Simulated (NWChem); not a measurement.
```
          SMILES  formula       geometry optimised at
-  -------------  -------  --------------------------
A    O=CO[SiH2]O  CH4O3Si               PBE0/def2-SVP
B  O=C(O)[SiH2]O  CH4O3Si               PBE0/def2-SVP
C  CN1C=C[SiH2]1  C3H7NSi  B3LYP/6-31G* (spherical d)
D   O=C[SiH](O)O  CH4O3Si               PBE0/def2-SVP
```

Q: Rank by dipole moment, lowest first, as NWChem gives it at B3LYP/def2-TZVP. Flexible species stand in one conformer each, which need not be the lowest.

A: C (0.88 D), A (1.30 D), B (1.86 D), D (2.22 D)
